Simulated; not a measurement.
Saddle point of C₂H₆AlCl₂N, singlet (CH₃AlCl₂ ([CH3][Al]([Cl])[Cl]) + CH₃N ([CH2][NH]) → C₂H₆AlCl₂N ([CH3][CH2][NH][Al]([Cl])[Cl]); bonds formed: C2–C6; dative contacts that become bonds: Al1–N5; bonds broken: Al1–C2), PBE0-D4/def2-TZVP structure:

| atom | x (Å) | y (Å) | z (Å) |
| --- | --- | --- | --- |
| Al1 | -0.8443 | -0.3706 | -0.7641 |
| C2 | 0.3077 | -0.8076 | 0.9342 |
| Cl3 | -0.2839 | -1.6678 | -2.3195 |
| Cl4 | -2.8305 | -0.3267 | -0.0709 |
| N5 | -0.2048 | 1.4015 | -0.9311 |
| C6 | 0.8123 | 0.9741 | -0.1672 |
| H7 | -0.1128 | -1.8186 | 0.7772 |
| H8 | -0.1399 | -0.4075 | 1.8431 |
| H9 | 1.3737 | -0.9752 | 1.0710 |
| H10 | -0.7999 | 2.0625 | -0.4419 |
| H11 | 1.6166 | 0.4526 | -0.6796 |
| H12 | 1.1058 | 1.4831 | 0.7487 |

Energies are electronic, without zero-point energy. Barriers and step energies count from the start structure reached by relaxing down the imaginary mode; all methods use the PBE0-D4 structures, on which another method's saddle can fall below an end. Computed with an electronic-structure code (basis: def2-TZVPP, with def2-QZVPP for the basis limit); correlated methods freeze the cores. B3LYP uses VWN-RPA correlation. Extrapolation: Hartree–Fock as exp(−7.88 √X), correlation as X^−2.97.

```tsv
method	barrier (kJ/mol)	step energy (kJ/mol)
SPW92	100.7	-58.0
PBE-D4	?	-37.7
BLYP-D4	136.9	-25.4
r2SCAN-D4	120.5	-37.2
B97M-V	?	-35.9
PBE0-D4	128.7	-43.9
B3LYP-D4	144.8	-32.0
r2SCAN0-D4	130.1	-43.0
BHLYP-D4	158.9	-36.5
CAM-B3LYP-D4	?	-38.8
wB97X-V	145.3	-40.1
wB97M-V	143.3	-34.9
B2PLYP	147.7	-37.0
PBE-QIDH	137.4	-48.1
RPA on PBE	141.6	-33.4
HF	192.9	-29.8
MP2	144.0	-42.5
CCSD	159.1	-35.4
CCSD(T)	149.6	-33.0
```

**Question.** Fill in the withheld barriers. (Judge from chemistry; the value comes from the calculation.)

**Answer.** The calculation gives: B97M-V 134.7; CAM-B3LYP-D4 151.8; PBE-D4 117.8 kJ/mol. Each is the energy of the saddle less that of the start structure, by the same method.

For comparison, the barrier by CCSD(T) at an estimated basis limit (MP2 extrapolated from triple and quadruple zeta, plus CCSD(T) − MP2 in triple zeta) is 149.0 kJ/mol.

No T1 diagnostic of these runs exceeds 0.014.

Labels in which every atom is bracketed show which atoms are joined, not bond orders.

For scale, one of the runs: CCSD(T)/def2-TZVPP, 303 basis functions, launched by `dft run in.yaml --threads 8 --pin off --events-out ev --progress --plain --max-ram 19148MiB`. Time: 4.5 min of wall clock on 8 CPU threads of an Intel Xeon; the host was shared. Peak host memory: 10 GiB.
